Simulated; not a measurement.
Born–Oppenheimer molecular dynamics of F3GeHO (6 atoms, charge 0, multiplicity 1). It goes on from the last frame of an earlier run, with new velocities.

The calculation used RHF/def2-SVP.

| Property | Result |
| --- | --- |
| ensemble | NVE (velocity Verlet) |
| time step | 0.5 fs |
| steps asked | 100 |
| starting velocities drawn for | 3000 K |
| seed | 104926 |

Frames 0.5 fs apart, positions in Å, forces in eV/Å.

Velocities at 20.0 fs (Å/ps):

```
Ge -2.59 -1.01 2.37
O 1.27 -4.29 -6.61
H 17.89 8.40 -66.05
F 6.57 -3.60 -0.73
F -3.74 15.44 -2.55
F 5.06 -4.80 3.27
```

```xyz
6
Properties=species:S:1:pos:R:3:forces:R:3 time_fs=20.0 energy_less_start_eV=0.835 T=1393
Ge -0.056 0.034 -0.018 -0.97 0.13 -0.52
O -0.091 -0.190 1.613 -0.76 0.82 5.09
H -0.320 0.120 2.537 0.59 -0.57 -3.24
F 1.526 -0.152 -0.494 1.09 0.92 -0.75
F -0.808 1.549 -0.486 0.93 -2.27 0.13
F -0.553 -1.521 -0.519 -0.88 0.96 -0.71
6
Properties=species:S:1:pos:R:3:forces:R:3 time_fs=20.5 energy_less_start_eV=0.776 T=1502
Ge -0.058 0.033 -0.016 -0.82 0.25 -0.85
O -0.090 -0.193 1.611 -0.46 0.40 3.89
H -0.310 0.124 2.500 0.26 -0.15 -1.85
F 1.529 -0.154 -0.494 0.89 0.95 -0.69
F -0.810 1.556 -0.488 1.01 -2.45 0.20
F -0.551 -1.523 -0.517 -0.89 0.99 -0.71
6
Properties=species:S:1:pos:R:3:forces:R:3 time_fs=21.0 energy_less_start_eV=0.770 T=1509
Ge -0.059 0.033 -0.015 -0.66 0.36 -1.16
O -0.090 -0.195 1.608 -0.01 -0.28 2.08
H -0.300 0.127 2.458 -0.22 0.55 0.14
F 1.533 -0.155 -0.495 0.69 0.98 -0.63
F -0.811 1.564 -0.489 1.08 -2.62 0.27
F -0.549 -1.526 -0.516 -0.89 1.02 -0.70
6
Properties=species:S:1:pos:R:3:forces:R:3 time_fs=21.5 energy_less_start_eV=0.850 T=1356
Ge -0.060 0.032 -0.014 -0.49 0.45 -1.45
O -0.089 -0.197 1.606 0.54 -1.24 -0.17
H -0.290 0.131 2.417 -0.80 1.51 2.56
F 1.536 -0.157 -0.495 0.49 1.00 -0.56
F -0.813 1.571 -0.490 1.15 -2.77 0.33
F -0.546 -1.528 -0.515 -0.90 1.04 -0.69
6
Properties=species:S:1:pos:R:3:forces:R:3 time_fs=22.0 energy_less_start_eV=0.990 T=1098
Ge -0.062 0.032 -0.013 -0.32 0.54 -1.75
O -0.089 -0.199 1.604 1.06 -2.27 -2.25
H -0.282 0.140 2.382 -1.34 2.55 4.82
F 1.540 -0.158 -0.496 0.29 1.03 -0.51
F -0.814 1.577 -0.491 1.21 -2.91 0.38
F -0.544 -1.530 -0.513 -0.90 1.06 -0.69
6
Properties=species:S:1:pos:R:3:forces:R:3 time_fs=22.5 energy_less_start_eV=1.095 T=905
Ge -0.063 0.031 -0.012 -0.15 0.62 -2.07
O -0.088 -0.201 1.602 1.32 -2.95 -3.19
H -0.278 0.154 2.359 -1.62 3.23 5.98
F 1.544 -0.159 -0.497 0.11 1.05 -0.45
F -0.816 1.583 -0.492 1.26 -3.03 0.43
F -0.542 -1.531 -0.512 -0.90 1.07 -0.69
6
Properties=species:S:1:pos:R:3:forces:R:3 time_fs=23.0 energy_less_start_eV=1.087 T=916
Ge -0.064 0.031 -0.011 0.01 0.71 -2.41
O -0.087 -0.204 1.599 1.15 -2.87 -2.38
H -0.277 0.176 2.350 -1.48 3.14 5.42
F 1.547 -0.161 -0.498 -0.07 1.08 -0.41
F -0.817 1.589 -0.493 1.30 -3.14 0.47
F -0.540 -1.533 -0.511 -0.91 1.08 -0.70
6
Properties=species:S:1:pos:R:3:forces:R:3 time_fs=23.5 energy_less_start_eV=0.999 T=1071
Ge -0.066 0.030 -0.010 0.17 0.79 -2.76
O -0.086 -0.208 1.596 0.63 -2.03 -0.16
H -0.280 0.205 2.354 -0.99 2.28 3.49
F 1.551 -0.162 -0.498 -0.24 1.10 -0.37
F -0.818 1.595 -0.494 1.33 -3.23 0.51
F -0.539 -1.535 -0.510 -0.92 1.08 -0.71
6
Properties=species:S:1:pos:R:3:forces:R:3 time_fs=24.0 energy_less_start_eV=0.935 T=1189
Ge -0.067 0.030 -0.009 0.33 0.88 -3.10
O -0.085 -0.212 1.593 0.01 -0.80 2.47
H -0.285 0.240 2.366 -0.38 1.03 1.15
F 1.554 -0.162 -0.499 -0.40 1.12 -0.33
F -0.818 1.600 -0.495 1.36 -3.30 0.54
F -0.537 -1.536 -0.509 -0.92 1.08 -0.73
6
Properties=species:S:1:pos:R:3:forces:R:3 time_fs=24.5 energy_less_start_eV=0.954 T=1156
Ge -0.069 0.030 -0.009 0.48 0.95 -3.40
O -0.084 -0.216 1.590 -0.54 0.41 4.76
H -0.291 0.277 2.381 0.15 -0.20 -0.87
F 1.558 -0.163 -0.500 -0.55 1.14 -0.30
F -0.819 1.604 -0.496 1.38 -3.37 0.56
F -0.535 -1.537 -0.508 -0.93 1.07 -0.74
6
Properties=species:S:1:pos:R:3:forces:R:3 time_fs=25.0 energy_less_start_eV=1.043 T=989
Ge -0.070 0.029 -0.008 0.63 1.02 -3.66
O -0.083 -0.219 1.587 -0.95 1.39 6.40
H -0.297 0.314 2.394 0.55 -1.19 -2.30
F 1.562 -0.164 -0.501 -0.69 1.15 -0.27
F -0.819 1.609 -0.497 1.40 -3.43 0.59
F -0.534 -1.538 -0.507 -0.94 1.06 -0.76
6
Properties=species:S:1:pos:R:3:forces:R:3 time_fs=25.5 energy_less_start_eV=1.157 T=774
Ge -0.071 0.029 -0.008 0.77 1.06 -3.84
O -0.082 -0.223 1.586 -1.21 2.10 7.41
H -0.301 0.348 2.402 0.80 -1.91 -3.17
F 1.565 -0.164 -0.502 -0.83 1.17 -0.23
F -0.820 1.612 -0.498 1.42 -3.48 0.61
F -0.533 -1.539 -0.506 -0.94 1.06 -0.77
```

Of the whole run (50 fs, mean temperature of the second half 1324 K): The conserved energy stayed within 2 meV per atom of its start (net change 1.1 meV per atom), so the integration is sound. A run of 0.05 ps of so small a system gives no equilibrium averages.

Time of the run: 3.3 min on 1 thread of Arm Neoverse V1, with other jobs on the host, peak memory 0.18 GiB.
